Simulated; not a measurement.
Reactions of AlH$_{8}$NOSi$_{2}$ (`[NH2][Al]([SiH3])[SiH2]O`).

Isolated molecules relaxed with PBE0-D4/def2-TZVP; ΔE leaves out vibrations. CCSD(T)/CBS is the MP2 limit (def2-TZVPP, def2-QZVPP) plus CCSD(T) − MP2 in def2-TZVPP, frozen cores. This one scheme is used for every species, atoms too. DFT in def2-TZVPP. B3LYP here is the variant with VWN-RPA as its local correlation; programs differ in this. No spin–orbit coupling; open shells (•) take unrestricted orbitals. Spin–orbit coupling would lower the free atoms: a little for Al, O, Si. Bonds to As are less sure, by a few kJ/mol each and by 10 to 20 or more in all where they break to atoms, as the def2 sets lack core-valence functions. Scalar relativity is left out up to krypton. One conformer a species, not always the lowest.

```csv
reaction,PBE0-D4 (kJ/mol),B3LYP-D4 (kJ/mol),ωB97X-V (kJ/mol),r2SCAN-D4 (kJ/mol)
`[NH2][Al]([SiH3])[SiH2]O` → `O[SiH2]N[SiH2][AlH2]`,0,-11,-14,-3
`[NH2][Al]([SiH3])[SiH2]O` + H₂ → `[NH2][AlH][SiH2]O` + SiH₄,-1,-12,-14,-4
`[NH2][Al]([SiH3])[SiH2]O` + `[AsH3]` → `O[SiH2][AsH2]` + `[NH2][AlH][SiH3]`,-29,-32,-33,-32
`[NH2][Al]([SiH3])[SiH2]O` → `[NH2][AlH][SiH3]` + `O[SiH]`,193,170,183,194
`[NH2][Al]([SiH3])[SiH2]O` + H₂ → `[NH2][AlH][SiH3]` + `O[SiH3]`,-16,-25,-29,-19
`[NH2][Al]([SiH3])[SiH2]O` + H–F → `[NH2][Al]([F])[SiH3]` + `O[SiH3]`,-178,-198,-198,-196
`[NH2][Al]([SiH3])[SiH2]O` + `CN[SiH2]O` → `CN([SiH2]O)[SiH2]O` + `[NH2][AlH][SiH3]`,-66,-77,-78,-75
`[NH2][Al]([SiH3])[SiH2]O` → `[NH2][AlH][SiH2]O` + `[SiH2]`,267,242,255,270
`[NH2][Al]([SiH3])[SiH2]O` + `O[SiH2][SiH3]` → `[SiH3]O[SiH2][SiH3]` + `[NH2][AlH][SiH2]O`,-77,-97,-95,-87
`[NH2][Al]([SiH3])[SiH2]O` → Al• + 8 H• + N• + O• + 2 Si•,4052,4099,4135,4097
```

Problem. Give the CCSD(T)/CBS values in the same order. (Estimate.)

Solution. The program gave: -13, -10, -35, 176, -26, -196, -80, 246, -95, 4119 kJ/mol.

Largest T1 diagnostic: 0.018, for Al•.

Wall-clock times of runs on species here (2 to 15 atoms): PBE0-D4/def2-TZVPP single point (17 runs), 0.05 to 8 s each on 2 to 4 threads, plus one NVIDIA H100 GPU for one of the runs; PBE0-D4/def2-TZVP vibrational analysis (15 runs), 0.15 s to 4 min each on 2 to 4 threads. They ran on various AMD EPYC and Arm Neoverse processors (where recorded). Some hosts and some GPUs were shared with other jobs. The program was a development build.
